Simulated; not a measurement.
The bohrium ion Bh16+, configuration [Rn] 5f5.

Calculated with a radial shooting solver on a logarithmic mesh with Libxc functionals: scalar-relativistic Kohn-Sham, Wu-Cohen GGA, spin-polarised, spherical densities, point nucleus; open shells are filled with parallel spins first (spin-orbit coupling, left out, can overturn this in heavy ions).

Energy parts (hartree):
| part | energy |
|---|---|
| total | -41478.7982 |
| kinetic | 53567.1978 |
| electron-nucleus | -108202.0327 |
| Hartree | 13764.5126 |
| exchange-correlation | -608.4760 |

Orbitals (lengths in bohr, moments of r in powers of bohr):
orbital  occ.  eigenvalue (hartree)  <1/r>       <r^4>
1s down     1             -6289.218  169.7   8.166e-08
1s up       1             -6289.218  169.7   8.166e-08
2s up       1             -1262.851  39.95  0.00001028
2s down     1             -1262.849  39.95  0.00001028
2p up       3             -976.3758  29.46  0.00001161
2p down     3             -976.3731  29.46  0.00001161
3s up       1             -343.6710  14.35   0.0003642
3s down     1             -343.6183  14.35   0.0003642
3p up       3             -266.8176  11.50   0.0005118
3p down     3             -266.7595  11.50   0.0005117
3d up       5             -216.5997  10.43   0.0004073
3d down     5             -216.5525  10.43   0.0004072
4s up       1             -104.8818  6.282    0.006863
4s down     1             -104.8474  6.280    0.006863
4p up       3             -79.97104  5.199     0.01071
4p down     3             -79.94204  5.199     0.01069
4d up       5             -60.82813  4.671     0.01299
4d down     5             -60.79496  4.672     0.01296
4f up       7             -42.43790  4.327     0.01213
4f down     7             -42.38664  4.327     0.01209
5s up       1             -35.35389  2.975     0.09944
5s down     1             -35.20469  2.983     0.09890
5p up       3             -27.02300  2.488      0.1694
5p down     3             -26.84212  2.493      0.1690
5d up       5             -19.98338  2.158      0.2708
5d down     5             -19.79289  2.160      0.2717
6s up       1             -14.60027  1.487       1.237
6s down     1             -14.47620  1.477       1.259
5f up       5             -13.28499  1.815      0.4976
5f down     0             -13.10134  1.811      0.5073
6p up       3             -11.78936  1.254       2.182
6p down     3             -11.70292  1.245       2.225

The highest occupied level is 6p down at -318.45 eV. The configuration is held as typed, so some empty levels lie below it. The density falls to 0.001 e/bohr^3 at r = 2.21 bohr.

The calculation behind this took 0.35 s of wall time on one thread (processor not recorded).
